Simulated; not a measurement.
Species: Md68+. Configuration: [Ar] 3d10 4s2 4p3.

Calculated with a radial shooting solver on a logarithmic mesh with Libxc functionals: scalar-relativistic Kohn-Sham, BLYP, spin-polarised, spherical densities, finite nucleus; open shells are filled with parallel spins first (spin-orbit coupling, left out, can overturn this in heavy ions); Fermi nuclear charge, rms radius 5.89 fm (estimated from 0.836 A^(1/3) + 0.57 fm).

Energy parts (eV):
| part | energy |
|---|---|
| total | -855167.81 |
| kinetic | 1074749.07 |
| electron-nucleus | -2049428.71 |
| Hartree | 129944.25 |
| exchange-correlation | -10432.41 |

Orbitals (lengths in bohr, moments of r in powers of bohr; <r^-3> diverges for s and p1/2):
| orbital | occ. | eigenvalue (eV) | <r^4> | <r^-3> |
|---|---|---|---|---|
| 1s up | 1 | -150685.4 | 1.170e-07 | - |
| 1s down | 1 | -150680.0 | 1.170e-07 | - |
| 2s up | 1 | -32783.20 | 0.00001512 | - |
| 2s down | 1 | -32780.21 | 0.00001512 | - |
| 2p up | 3 | -27114.18 | 0.00001527 | 71760 |
| 2p down | 3 | -27109.87 | 0.00001527 | 71750 |
| 3s up | 1 | -11576.33 | 0.0004987 | - |
| 3s down | 1 | -11571.72 | 0.0004979 | - |
| 3p up | 3 | -10013.30 | 0.0006246 | 18860 |
| 3p down | 3 | -10008.14 | 0.0006229 | 18870 |
| 3d up | 5 | -8899.880 | 0.0004702 | 1918 |
| 3d down | 5 | -8895.126 | 0.0004686 | 1919 |
| 4s up | 1 | -5667.464 | 0.006854 | - |
| 4s down | 1 | -5645.366 | 0.006857 | - |
| 4p up | 3 | -5084.161 | 0.008772 | 6812 |
| 4p down | 0 | -5061.675 | 0.008808 | 6819 |
| 4d up | 0 | -4639.893 | 0.008767 | 693.7 |
| 4d down | 0 | -4618.756 | 0.008806 | 695.6 |
| 5s up | 0 | -3348.691 | 0.05167 | - |
| 5s down | 0 | -3348.166 | 0.05333 | - |

The highest occupied level is 4p up at -5084.2 eV. The electron density at the nucleus is 1.498e+07 e/bohr^3 (large components only). Spin moment in Bohr magnetons: 3. The spin density at the nucleus is -441.7 e/bohr^3 (1s -331.6, 2s 114.2, 3s 56.6, 4s -281.0).

Time and hardware: the run behind this took 0.2 s (wall time) on one thread (processor not recorded).
